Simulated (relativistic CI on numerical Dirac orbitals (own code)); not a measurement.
Radial Dirac CI calculation of Gd2+: levels, rates and radial parameters.

Command:

```sh
python run_levels.py task.json out
```

Input:

```
atom Gd  Z=64  charge=2  electrons=62
nucleus A=158  rms_radius_fm=5.1569
hamiltonian dirac-coulomb  breit=on  qed=on  c_scale=1
orbitals kli  potential=per-configuration
slater_scale 0.85
correlation p86
mixing on
configurations
  [Xe] 4f7 5d
  [Xe] 4f8
end
```

Hardware: one thread of Intel Xeon Platinum 8488C, on a shared host. Rates were computed among at most 500 levels.

(1) How large is the problem, and how long does it take?

Results:

(1) 3401 determinants at the lowest M give 3401 levels; 24 SCF iterations in all; about 7 s of CPU and 0.24 GiB at the peak.
